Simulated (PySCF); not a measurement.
CdI, charge +1, singlet, geometry from GFN2-xTB (such geometries of metal compounds can be far from the true shape) (core potentials on Cd, I); M062X/def2-SVP, IEF-PCM(dimethylsulfoxide) (PySCF).

PySCF was given this input:
```python
from pyscf import gto, scf, dft, solvent

mol = gto.Mole()
mol.atom = '''
    Cd   -0.00000000   -0.00000000   -1.34136031
    I     0.00000000    0.00000000    1.21481689
'''
mol.basis = 'def2-svp'
mol.ecp = {'Cd': 'def2-svp', 'I': 'def2-svp'}
mol.charge = 1
mol.verbose = 4
mol.build()

mf = dft.RKS(mol)
mf.xc = 'm062x'
mf = mf.PCM()
mf.with_solvent.method = 'IEF-PCM'
mf.with_solvent.eps = 46.826
mf.kernel()
```

The log (banner, timings and long lists left out):

```
PySCF version 2.14.0

[INPUT] verbose = 4
[INPUT] num. atoms = 2
[INPUT] num. electrons = 44
[INPUT] charge = 1
[INPUT] spin (= nelec alpha-beta = 2S) = 0
[INPUT] symmetry False subgroup None
[INPUT] Mole.unit = angstrom
[INPUT] Symbol           X                Y                Z      unit          X                Y                Z       unit  Magmom
[INPUT]  1 Cd     0.000000000000   0.000000000000  -1.341360310000 AA    0.000000000000   0.000000000000  -2.534803620262 Bohr   0.0
[INPUT]  2 I      0.000000000000   0.000000000000   1.214816890000 AA    0.000000000000   0.000000000000   2.295671213596 Bohr   0.0

nuclear repulsion = 103.509492792597
number of shells = 21
number of NR pGTOs = 118
number of NR cGTOs = 57
basis = def2-svp
ecp = {'Cd': 'def2-svp', 'I': 'def2-svp'}

******** <class 'pyscf.solvent._attach_solvent.PCMRKS'> ********
method = PCMRKS
initial guess = minao
damping factor = 0
level_shift factor = 0
DIIS = <class 'pyscf.scf.diis.CDIIS'>
diis_start_cycle = 1
diis_space = 8
diis_damp = 0
SCF conv_tol = 1e-09
SCF conv_tol_grad = None
SCF max_cycles = 50
direct_scf = True
direct_scf_tol = 1e-13
XC library pyscf.dft.libxc version 7.1.2
    S. Lehtola, C. Steigemann, M. J. T. Oliveira, and M. A. L. Marques,  SoftwareX 7, 1–5 (2018)
XC functionals = m062x
    Y. Zhao and D. G. Truhlar,  Theor. Chem. Acc. 120, 215 (2008)
    Y. Zhao and D. G. Truhlar,  Theor. Chem. Acc. 120, 215 (2008)
radial grids:
    Treutler-Ahlrichs [JCP 102, 346 (1995); DOI:10.1063/1.469408] (M4) radial grids

becke partition: Becke, JCP 88, 2547 (1988); DOI:10.1063/1.454033
pruning grids: <function nwchem_prune>
grids dens level: 3
symmetrized grids: False
atomic radii adjust function: <function treutler_atomic_radii_adjust>
small_rho_cutoff = 0
******** <class 'pyscf.solvent.pcm.PCM'> (In testing) ********

WARN: PCM is an experimental feature. It is still in testing.
Features and APIs may be changed in the future.

lebedev_order = 29 (302 grids per sphere)
eps = 46.826
frozen = False
Set gradient conv threshold to 3.16228e-05
Initial guess from minao.
tot grids = 44352
PCM E_diel = -1.05351756105998
Solvent Energy = -1.05351756105998
init E= -420.449293314171
  HOMO = -0.913411410553163  LUMO = -0.505791428790102  gap/eV = 11.09190
PCM E_diel = -0.237456671513829
Solvent Energy = -0.237456671513829
cycle= 1 E= -463.732484638545  delta_E= -43.3  |g|=  2.8  |ddm|= 8.56
  HOMO = -0.0565971322665858  LUMO = -0.0182772587418789  gap/eV = 1.04274
PCM E_diel = -0.12366281514215
Solvent Energy = -0.12366281514215
cycle= 2 E= -464.425611203612  delta_E= -0.693  |g|= 1.91  |ddm|= 6.52
  HOMO = -0.364052698801581  LUMO = -0.123939794220564  gap/eV = 6.53380
PCM E_diel = -0.1934631908816
Solvent Energy = -0.1934631908816
cycle= 3 E= -465.160569576394  delta_E= -0.735  |g|= 0.19  |ddm|= 2.51
  HOMO = -0.319618755408122  LUMO = -0.0999110932411273  gap/eV = 5.97855
PCM E_diel = -0.185063089968767
Solvent Energy = -0.185063089968767
cycle= 4 E= -465.169991678934  delta_E= -0.00942  |g|= 0.0571  |ddm|= 0.417
  HOMO = -0.327241634603942  LUMO = -0.0965247310714821  gap/eV = 6.27813
PCM E_diel = -0.188842747828055
Solvent Energy = -0.188842747828055
cycle= 5 E= -465.170696887369  delta_E= -0.000705  |g|= 0.0136  |ddm|= 0.0681
  HOMO = -0.327703920808558  LUMO = -0.0976070167188796  gap/eV = 6.26126
PCM E_diel = -0.189135384866507
Solvent Energy = -0.189135384866507
cycle= 6 E= -465.170742338792  delta_E= -4.55e-05  |g|= 0.00248  |ddm|= 0.0183
  HOMO = -0.327784110032126  LUMO = -0.0976240306717377  gap/eV = 6.26297
PCM E_diel = -0.189470508212784
Solvent Energy = -0.189470508212784
cycle= 7 E= -465.170744537975  delta_E= -2.2e-06  |g|= 0.000789  |ddm|= 0.00464
  HOMO = -0.327592767973589  LUMO = -0.097596310897508  gap/eV = 6.25852
PCM E_diel = -0.189539598156856
Solvent Energy = -0.189539598156856
cycle= 8 E= -465.170744834447  delta_E= -2.96e-07  |g|= 0.000126  |ddm|= 0.00216
  HOMO = -0.327567674928587  LUMO = -0.0975801760213502  gap/eV = 6.25828
PCM E_diel = -0.189568921932644
Solvent Energy = -0.189568921932644
cycle= 9 E= -465.170744849268  delta_E= -1.48e-08  |g|= 2.4e-05  |ddm|= 0.000541
  HOMO = -0.327567510678731  LUMO = -0.0975816686079947  gap/eV = 6.25823
PCM E_diel = -0.189571847122154
Solvent Energy = -0.189571847122154
cycle= 10 E= -465.170744849853  delta_E= -5.84e-10  |g|= 6.24e-06  |ddm|= 9.25e-05
  HOMO = -0.32756696147047  LUMO = -0.0975815527808992  gap/eV = 6.25822
PCM E_diel = -0.189572779849646
Solvent Energy = -0.189572779849646
Extra cycle  E= -465.170744849881  delta_E= -2.86e-11  |g|= 2.42e-06  |ddm|= 1.77e-05
converged SCF energy = -465.170744849881
```
